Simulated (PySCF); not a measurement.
# Steps of a relaxation of [Dy(CO)2]3+

[Dy(CO)2]3+ (singlet in the valence; each metal's 4f electrons, 9 of them, lie in its core potential, out of spins and levels). PySCF 2.14.0, RKS PBE0, Dy lcecp-1-SVP with ECP55, C def2-SVP, O def2-SVP; non-relativistic Hamiltonian with scalar-relativistic core potentials where named; density fitting; no spin-orbit coupling. Origin of the start: displaced along the imaginary mode. Columns: position (Å) and force (eV/Å). Energies are counted from the last step; some of the 22 steps are shown. Forces carry noise of the integration grid, about 0.01 to 0.03 eV/Å.

Run from Python with OMP_NUM_THREADS=2. Where DIIS fails, smearing, a level shift and second-order steps follow.
It took 50 s on 2 threads of Arm Neoverse V1, on a shared host, from the converged density of the start.

```xyz
5
step 0  E = 0.154 eV
Dy   -0.0758    0.0008    0.0000    -0.05    0.00    0.00
C     0.1845   -0.0019    2.6250     0.01    0.00    0.18
O     0.2500   -0.0026    3.7366     0.01    0.00   -0.28
C     0.1845   -0.0019   -2.6250     0.01    0.00   -0.18
O     0.2500   -0.0026   -3.7366     0.01    0.00    0.28
```

```xyz
5
step 7  E = 0.061 eV
Dy   -0.7682    0.0081    0.0000     0.19    0.00    0.00
C     0.2277   -0.0024    2.4538    -0.31    0.00   -0.71
O     0.5530   -0.0058    3.5132     0.21    0.00    0.42
C     0.2277   -0.0024   -2.4538    -0.31    0.00    0.71
O     0.5530   -0.0058   -3.5132     0.21    0.00   -0.42
```

```xyz
5
step 14  E = 0.010 eV
Dy   -1.1268    0.0118    0.0000    -0.02    0.00    0.00
C     0.2259   -0.0024    2.1874     0.16    0.00    0.54
O     0.7341   -0.0077    3.1796    -0.15    0.00   -0.47
C     0.2259   -0.0024   -2.1874     0.16    0.00   -0.54
O     0.7341   -0.0077   -3.1796    -0.15    0.00    0.47
```

Where does the relaxation end?

It converges at step 21 in C2v:
```xyz
5
step 21  E = 0
Dy   -1.2285    0.0129    0.0000
C     0.2019   -0.0021    2.1493
O     0.8090   -0.0085    3.0800
C     0.2019   -0.0021   -2.1493
O     0.8090   -0.0085   -3.0800
```

How did the contacts change?


```tsv
contact	start (Å)	end (Å)
Dy1–C2 (CO)	2.638	2.582
Dy1–C4 (CO)	2.638	2.582
```


No frequency check is given that shows the relaxed geometry to be a minimum, and it was reached by following one of several unstable modes of a saddle point. An lcecp potential fixes the number of 4f electrons, so in runs with it no electron can move into or out of that shell.
